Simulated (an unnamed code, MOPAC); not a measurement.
Gas-phase reaction in SMILES: [C-](=O)N → [NH-]C=O

Wanted: isomerisation energy (enthalpy at 298 K), in kcal/mol. Set-up: non-relativistic; frozen cores in correlated levels; no dispersion term unless named; spin-orbit terms left out. CBS marks a two-point X^-3 extrapolation of the correlation energy; Hartree-Fock from the larger set. The bracket is a focal-point correction in the basis named. First-principles rows: single points at B3LYP-D3(BJ) geometries (unnamed code), with unscaled harmonic terms from B3LYP/6-31G* at its own minima. Semi-empirical rows: MOPAC heats of formation at their own minima for 298 K. Sets without +, aug- or the D of def2-TZVPD hold no diffuse functions, which anions need.

| species | coefficient | E at HF/STO-3G (unnamed code), Eh | E at PBE0/def2-TZVPD (unnamed code), Eh | H(298 K) - E, kcal/mol | heat of formation at PM3 (MOPAC), kcal/mol |
|---|---|---|---|---|---|
| N[C-]=O | -1 | -165.87661 | -169.13982 | 21.86 | -33.59 |
| [NH-]C=O | +1 | -165.91783 | -169.18529 | 22.61 | -44.12 |

Coupled cluster (unnamed code) is a level with limits of its own, used here on species with T1 under 0.025 (0.045 for open shells) and stable references: RI-MP2/CBS(aug-cc-pVTZ,aug-cc-pVQZ)+[CCSD(T)-MP2]/aug-cc-pVTZ. Value to compare with, RI-MP2/CBS(aug-cc-pVTZ,aug-cc-pVQZ)+[CCSD(T)-MP2]/aug-cc-pVTZ (unnamed code): -25.6 kcal/mol. 1 Eh = 627.5095 kcal/mol.

Work the quantity out at each level, and compare with RI-MP2/CBS(aug-cc-pVTZ,aug-cc-pVQZ)+[CCSD(T)-MP2]/aug-cc-pVTZ (unnamed code).


- HF/STO-3G: the sum of coefficient times E is -0.04122 Eh, or -25.87 kcal/mol; the thermal terms add 0.75. Result: -25.1 kcal/mol. Its difference against RI-MP2/CBS(aug-cc-pVTZ,aug-cc-pVQZ)+[CCSD(T)-MP2]/aug-cc-pVTZ (unnamed code) is 0.5 kcal/mol.
- PBE0/def2-TZVPD: the sum of coefficient times E is -0.04547 Eh, or -28.53 kcal/mol; the thermal terms add 0.75. Result: -27.8 kcal/mol. Its difference against RI-MP2/CBS(aug-cc-pVTZ,aug-cc-pVQZ)+[CCSD(T)-MP2]/aug-cc-pVTZ (unnamed code) is -2.2 kcal/mol.
- PM3: the sum of coefficient times heat of formation is -10.53 kcal/mol; it needs no thermal term. Its difference against RI-MP2/CBS(aug-cc-pVTZ,aug-cc-pVQZ)+[CCSD(T)-MP2]/aug-cc-pVTZ (unnamed code) is 15.1 kcal/mol.
